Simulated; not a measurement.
The curium ion Cm4+, configuration [Rn] 5f5.75 7p0.25 (fractional occupations, a model configuration). All-electron calculation, Dirac Kohn-Sham, revPBE, spin-unpolarised, spherical densities, point nucleus; open shells fill j = l - 1/2 first. Program: a radial shooting solver on a logarithmic mesh with Libxc functionals.

Spin-orbit splittings of the eigenvalues, e(l+1/2) - e(l-1/2), with zeta = 2 splitting/(2l+1) and mean radii in bohr:

shell	occ.	splitting (eV)	zeta (eV)	<r> j=l-1/2	<r> j=l+1/2
2p	6	4744	3163	0.04253	0.05334
3p	6	1106	737.0	0.1292	0.1486
3d	10	218.4	87.37	0.1278	0.1334
4p	6	294.5	196.3	0.2961	0.3337
4d	10	53.28	21.31	0.3287	0.3397
4f	14	14.39	4.111	0.3250	0.3303
5p	6	73.38	48.92	0.6348	0.7140
5d	10	11.00	4.401	0.7872	0.8142
5f	5.75	1.543	0.4408	1.130	1.155
6p	6	13.24	8.825	1.450	1.653
6d	0	1.302	0.5208	2.147	2.223
7p	0.25	2.720	1.813	3.248	3.590

Time and hardware: the run behind this took 0.28 s of wall time on one thread (processor not recorded).
